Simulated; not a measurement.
Final energies of [Au(CO)]+ in kcal/mol relative to the state "singlet", each level at its own relaxed geometry (unnamed code in def2-TZVP with def2 ECPs; correlated levels with the program's default frozen cores; open shells unrestricted; singlets unrestricted at r2SCANh, unrestricted at CAM-B3LYP, restricted at MP2). A star marks a level that ends at another structure (bonds, symmetry or shape) than MP2. An optimiser finds the nearest stationary point, so a lower structure may exist.

The multiplicity alone is fixed; the levels may sit in different spatial states of the open shells.

MP2 started from a stationary point reached with r2SCANh/def2-TZVP with def2 ECPs, and so inherits that basin.

The structure taken as zero, at frozen-core MP2/def2-TZVP with def2 ECPs:

```xyz
3

Au    -1.0629    -0.8680    -0.8858
O      0.8989     0.7341     0.7491
C      0.1640     0.1340     0.1367
```
Charge +1, spin multiplicity 1.

| state | ends at MP2 as | r2SCANh | CAM-B3LYP | MP2 |
|---|---|---|---|---|
| singlet | bonds of the start (C∞v) | 0.0 | 0.0 | 0.0 |
| triplet | bonds of the start (C∞v) | 70.9* | 71.4 | 79.5 |

* triplet, r2SCANh: same bonds (Cs); against MP2: sorted bond angles differing by up to 29°.

Spin–orbit coupling is left out, which matters for heavy atoms.
